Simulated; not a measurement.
The numbers below are computed, except where a source is named.
Bk17+, 80 electrons, occupied as [Hg].

Level of theory: Dirac Kohn-Sham, LB94 model potential, spin-unpolarised, spherical densities, finite nucleus; Fermi nuclear charge, rms radius 5.82 fm (estimated from 0.836 A^(1/3) + 0.57 fm) (a radial shooting solver on a logarithmic mesh with Libxc functionals).

Energy parts (eV):
part                   energy
kinetic            1105381.90
electron-nucleus  -2260785.19
Hartree             295542.26
(The LB94 potential has no energy functional, so no total or exchange-correlation energy is given.)

Orbitals (lengths in bohr, moments of r in powers of bohr; <r^-3> diverges for s and p1/2):
\begin{tabular}{lrrrrrr}
orbital & occ. & eigenvalue (eV) & <r^-3> & <r^4> & <r^2> & <1/r> \\ \hline
1s1/2 & 2 & -132448.4 & - & 1.466e-07 & 0.0002243 & 135.2 \\
2s1/2 & 2 & -25558.50 & - & 0.00001930 & 0.003271 & 34.63 \\
2p1/2 & 2 & -24754.73 & - & 0.00001079 & 0.002219 & 34.71 \\
2p3/2 & 4 & -19723.17 & 43140 & 0.00002244 & 0.003376 & 24.28 \\
3s1/2 & 2 & -6834.539 & - & 0.0006840 & 0.02120 & 12.52 \\
3p1/2 & 2 & -6455.933 & - & 0.0005718 & 0.01889 & 12.46 \\
3p3/2 & 4 & -5281.232 & 10950 & 0.0009711 & 0.02491 & 9.694 \\
3d3/2 & 4 & -4674.101 & 1962 & 0.0006060 & 0.01857 & 9.600 \\
3d5/2 & 6 & -4443.133 & 1460 & 0.0007027 & 0.02015 & 9.075 \\
4s1/2 & 2 & -2054.128 & - & 0.01353 & 0.09729 & 5.367 \\
4p1/2 & 2 & -1878.892 & - & 0.01352 & 0.09613 & 5.273 \\
4p3/2 & 4 & -1565.095 & 2964 & 0.02162 & 0.1222 & 4.321 \\
4d3/2 & 4 & -1283.900 & 507.2 & 0.02185 & 0.1196 & 4.155 \\
4d5/2 & 6 & -1227.074 & 366.2 & 0.02476 & 0.1276 & 3.970 \\
4f5/2 & 6 & -857.9593 & 94.41 & 0.02353 & 0.1165 & 3.736 \\
4f7/2 & 8 & -842.3097 & 87.70 & 0.02496 & 0.1202 & 3.667 \\
5s1/2 & 2 & -728.6259 & - & 0.2124 & 0.3915 & 2.475 \\
5p1/2 & 2 & -656.3728 & - & 0.2422 & 0.4154 & 2.376 \\
5p3/2 & 4 & -572.1141 & 797.2 & 0.3761 & 0.5195 & 2.017 \\
5d3/2 & 4 & -462.9769 & 122.1 & 0.5184 & 0.6021 & 1.837 \\
5d5/2 & 6 & -449.4780 & 87.59 & 0.5785 & 0.6371 & 1.770 \\
6s1/2 & 2 & -350.6289 & - & 2.447 & 1.354 & 1.264 \\
6p1/2 & 0 & -321.5723 & - & 2.941 & 1.481 & 1.204 \\
6p3/2 & 0 & -294.1293 & 269.8 & 4.131 & 1.759 & 1.076 \\
7s1/2 & 0 & -210.1054 & - & 16.65 & 3.566 & 0.7770 \\
\end{tabular}

The highest occupied level is 6s1/2 at -350.63 eV. Summed over all electrons, <r^2> = 16.81 bohr^2, which gives a Langevin (diamagnetic) susceptibility term of -13.3 x 10^-6 cm^3/mol. The electron density at the nucleus is 9.47e+06 e/bohr^3. The density falls to 0.001 e/bohr^3 at r = 2.09 bohr.

Run time: the run behind this needed 0.21 s of wall time on one thread (processor not recorded).
